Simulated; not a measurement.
(1) Predict a relaxed structure of Si(NCO)4 (SiC4N4O4), charge 0, singlet, at r2SCAN-D4/def2-SVP.

## Answers

(1) 
Cartesian coordinates in Å:
```
Si 0.000 0.000 0.000
N 1.405 0.819 -0.479
C 2.393 1.407 -0.833
O 3.353 1.977 -1.176
N 0.279 -0.782 1.478
C 0.460 -1.345 2.526
O 0.637 -1.891 3.544
N -0.415 -1.147 -1.177
C -0.695 -1.971 -2.007
O -0.969 -2.771 -2.814
N -1.268 1.110 0.179
C -2.157 1.909 0.314
O -3.022 2.685 0.445
```
 This is one stationary point.

Time and hardware: the r2SCAN-D4/def2-SVP relaxation behind this took 21 s of wall time on one NVIDIA H100 GPU, with 2 threads of AMD EPYC 7R13. Shared host and GPU; development build.
